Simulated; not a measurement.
Harmonic frequencies (cm⁻¹) at PBE0-D4/def2-TZVP from the program: 35, 57, 88, 98, 144, 186, 252, 290, 483, 525, 582, 649, 740, 757, 790, 863, 867, 917, 935, 953, 1152, 1181, 1216, 1481, 1492, 1498, 2208, 2252, 2265, 2277, 3031, 3100, 3136.

Each molecule was computed in one conformer, which needn't be the lowest.

Q: Which molecule is it?
A. `N[SiH2][SiH](N)Cl`
B. `CN([SiH3])[SiH2]F`
C. `Cl[SiH](Cl)C[CH2][GeH3]`
D. `CO[SiH2]S[SiH2]F`

A: D.

Wall-clock times of runs on species here: PBE0-D4/def2-TZVP vibrational analysis (4 runs), 64 s to 2.9 min each. They ran on 2 to 4 threads of AMD EPYC 7R13 or Arm Neoverse V2 (where recorded), plus one NVIDIA H100 GPU for 2 of the runs. Some shared hosts and GPUs; development build.
